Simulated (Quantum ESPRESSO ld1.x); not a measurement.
Input file for ld1.x (Quantum ESPRESSO 7.5):

```
 &input
    atom='Ac',
    iswitch=1,
    rel=2,
    dft='PZ',
    config='[He] 2s1 4d1',
    rel_dist='energy',
    verbosity='high',
    lsmall=.true.,
    prefix='ld1',
    max_out_wfc=37,
    file_charge='ld1.rho',
 /
```

Command: `OMP_NUM_THREADS=1 ld1.x < ld1.in > ld1.out`

Output (excerpt):

```
     Program LD1 v.7.5 starts

     --------------------------- All-electron run ----------------------------

     dirac relativistic calculation

     atomic number is 89.00
     dft =PZ   lsd =0 sic =0 latt =0  beta=0.20 tr2=1.0E-14
     Exchange-correlation= PZ
                           (   1   1   0   0   0   0   0)
     mesh =2137 r(mesh) =  99.42103 a.u. xmin = -8.00 dx = 0.00800
     1 Ry =  13.60569312 eV, c = 137.03599908

     n l j   nl                  e(Ry)          e(Ha)          e(eV)
     Spin orbit split results
     1 0 0.5 1S 1( 2.00)   -8751.776427530   -4375.888213765-119073.9843540
     2 0 0.5 2S 1( 1.00)   -2206.950838294   -1103.475419147 -30027.0958434
     4 2 1.5 4D 1( 1.00)    -475.069967321    -237.534983660  -6463.6561873
     4 2 2.5 4D 1( 0.00)    -466.633790973    -233.316895486  -6348.8761608
     Averaged results
     1 0     1S 1( 2.00)   -8751.776427530   -4375.888213765-119073.9843540
     2 0     2S 1( 1.00)   -2206.950838294   -1103.475419147 -30027.0958434
     4 2     4D 1( 1.00)    -470.008261512    -235.004130756  -6394.7881714

     final scf error:  4.0E-17 reached in  12 iterations

     Etot =  -20554.957611 Ry,  -10277.478805 Ha, -279664.445409 eV

     Ekin =   27044.260730 Ry,   13522.130365 Ha,  367955.912225 eV
     Encl =  -47874.506567 Ry,  -23937.253284 Ha, -651365.844770 eV
     Eh   =     415.983888 Ry,     207.991944 Ha,    5659.749121 eV
     Exc  =    -140.695661 Ry,     -70.347830 Ha,   -1914.261985 eV
```

Run on one thread of a shared host, so times are rough (Intel(R) Xeon(R) Processor @ 2.60GHz): 0.55 s of CPU time, 0.6 s wall, 12 iterations on 2137 mesh points.
